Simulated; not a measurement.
A nudged elastic band was laid between two geometries of Cl4Ge + H (6 atoms, charge 0, multiplicity 2).

Method: UKS PBE0-D4/def2-SVP.

```yaml
movable_images: 5
climbing_image: yes
spring: 5.0 eV/Å²
optimiser: quadratic models (default)
start_path: through a guess of the saddle point
force_threshold: 0.03 eV/Å
iteration_limit: 60
end_points: relaxed
```

Initial state:

```xyz
6
Properties=species:S:1:pos:R:3
Ge 0.003 0.000 -0.176
Cl 0.019 0.000 1.949
Cl 2.004 0.000 -0.894
Cl -1.002 1.738 -0.875
Cl -1.002 -1.738 -0.875
H -0.021 0.000 5.263
```

Final state:

```xyz
6
Properties=species:S:1:pos:R:3
Ge -0.101 0.000 -0.037
Cl 0.829 0.000 3.217
Cl 1.907 0.000 -0.849
Cl -1.125 1.758 -0.795
Cl -1.125 -1.758 -0.795
H -0.384 0.000 3.650
```

Which bonds break or form, and what moves?

Bonds broken: Ge1–Cl2. Bonds formed: Cl2–H6. Cl4Ge + H becomes Cl3Ge + ClH.

Give the energies along the band, and the barrier.

The run converged. The highest image is number 2 of 0 to 6, 31.8 kJ/mol above the first end and 94.1 kJ/mol above the last; the last end lies 62.3 kJ/mol below the first. A vibrational analysis at the climbing image gives one clearly imaginary mode, 901i cm⁻¹: a first-order saddle point.

| image | path coordinate (Å) | energy (kJ/mol) | Ge1–Cl2 (Å) | Cl2–H6 (Å) |
| --- | --- | --- | --- | --- |
| 0 | 0.00 | 0.0 | 2.12 | 3.31 |
| 1 | 0.69 | 3.0 | 2.13 | 2.56 |
| 2 | 1.38 | 31.8 | 2.26 | 1.70 |
| 3 | 1.90 | -43.3 | 2.84 | 1.30 |
| 4 | 2.42 | -54.9 | 3.21 | 1.29 |
| 5 | 2.94 | -60.3 | 3.43 | 1.29 |
| 6 | 3.46 | -62.3 | 3.38 | 1.29 |

What is the geometry of the highest image?


```xyz
6
Properties=species:S:1:pos:R:3
Ge -0.005 0.000 0.054
Cl -0.015 0.000 2.314
Cl 2.014 0.000 -0.647
Cl -1.005 1.743 -0.673
Cl -1.005 -1.743 -0.673
H 0.018 0.000 4.018
```

What are the harmonic wavenumbers there?

901i, 94, 95, 138, 138, 160, 223, 223, 399, 443, 455, 455 cm⁻¹.

The run took 2.3 min on 4 threads of Intel(R) Xeon(R) Platinum 8223CL CPU @ 3.00GHz (Skylake/Cascade Lake), with other jobs on the host, peak memory 0.48 GiB.
